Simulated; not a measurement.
Results at the PBE0-D4/def2-TZVP geometry: HOMO–LUMO gap (PBE/def2-TZVPP) 5.07 eV; HOMO energy (B3LYP/def2-TZVPP) -8.04 eV; HOMO–LUMO gap (PBE0/def2-TZVPP) 7.45 eV.

Each molecule was computed in one conformer, which needn't be the lowest.

(1) Which molecule gave them?
A. `CC(C)(C)C[SiH3]`
B. `O[Si](Cl)(Cl)O[SiH3]`
C. `CC(C)O[Si]F`
D. `C=C[SiH](F)OC`

Answers

(1) D. The others give `CC(C)(C)C[SiH3]`: 6.98, -8.18, 9.04; `O[Si](Cl)(Cl)O[SiH3]`: 6.65, -8.83, 9.01; `CC(C)O[Si]F`: 4.14, -7.28, 6.12.

B3LYP here is the variant with VWN-RPA as its local correlation; programs differ in this.

Wall times of runs on species here: PBE0-D4/def2-TZVP relaxation (4 runs), 15 s to 3.3 min each. They ran on 2 to 4 threads of AMD EPYC 7R13 or Intel Xeon at 2.5 GHz, plus one NVIDIA H100 GPU for 3 of the runs. Shared hosts and GPUs; development build.
